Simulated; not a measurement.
Consider the formal exchange of groups at the Si–O bond: `O[Si](O)(O)O` + `NC(=S)[O][AlH2]` → `O[Si](O)(O)[O][AlH2]` + `NC(O)=S`.

Gas-phase electronic energies from the program, PBE0-D4/def2-TZVP geometries. CCSD(T)/CBS is the MP2 limit (def2-TZVPP, def2-QZVPP) plus CCSD(T) − MP2 in def2-TZVPP, frozen cores. This one scheme is used for every species. DFT in def2-TZVPP. Each species was taken in one conformer, which may not be the lowest.

(1) Is it downhill or uphill in electronic energy at CCSD(T)/CBS, and by how much? (Best estimate.)

(2) What do these levels give: ωB97X-V, PBE, r2SCAN, MP2/def2-QZVPP, SCS-MP2/def2-QZVPP, MP2/CBS(def2)? (Best estimate.)

Largest T1 diagnostic among the species: 0.017.

Answers

(1) The program gave: Downhill: ΔE = -0.55 eV.

(2) Computed: ωB97X-V -0.58, PBE -0.53, r2SCAN -0.56, MP2/def2-QZVPP -0.56, SCS-MP2/def2-QZVPP -0.57, MP2/CBS(def2) -0.56 eV.

In def2-TZVPP, CCSD(T) changes the Hartree–Fock value by +0.06 eV (the triples alone add +0.01 eV) and MP2 changes it by +0.05 eV.

Wall times of runs on species here: PBE0-D4/def2-TZVP vibrational analysis (3 runs), 78 s to 6 min each. They ran on 2 to 4 threads of AMD EPYC or Arm Neoverse V1 (where recorded). Some shared hosts; development build.
